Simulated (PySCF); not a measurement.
C2H6B, charge +1, singlet, at a GFN2-xTB geometry (a state made from the parent by changing its charge), with bond 6-1 at 2.0 times its length. Base run: BLYP/6-31G in PySCF.

Geometry (Å):
```xyz
9

C      1.4665    -0.1038     0.0262
B      0.0000     0.0000     0.0000
C     -1.4665     0.1038    -0.0262
H      1.8422    -0.9545    -0.5549
H      1.9622     0.7843    -0.3838
H      2.2634    -0.3583     2.0536
H     -1.9589    -0.6984     0.5364
H     -1.8773     0.0563    -1.0418
H     -1.8332     1.0434     0.4041
```
Charge +1, spin multiplicity 1.
All else is at PySCF's defaults.
Base energy -104.16013 Eh.

The base run was repeated with changes; each row names its change, and settings that it needs were set with it.

| change | ΔE vs base (mEh) | SCF cycles | outcome |
|---|---|---|---|
| base | 0.000 | 10 | converged |
| init_guess = mod_huckel | 0.000 | 14 | converged |
| solver = newton; init_guess = 1e | 0.000 | - | converged |
| solver = newton | 0.000 | - | converged |
| level_shift = 1.0 (with mf.max_cycle = 100) | - | 69 | not converged |
| DIIS = ADIIS | 0.000 | 21 | converged |
| damp = 0.5; diis_start_cycle = 5 | 0.000 | 17 | converged |
| diis = off (with mf.max_cycle = 100) | - | 100 | not converged |
| diis_space = 12 | - | 10 | not converged |
| level_shift = 0.5 (with mf.max_cycle = 100) | 0.000 | 22 | converged |
| init_guess = atom | 0.000 | 12 | converged |
| diis_space = 4 | 0.000 | 14 | converged |
| conv_tol = 1e-4 | 0.005 | 7 | converged |
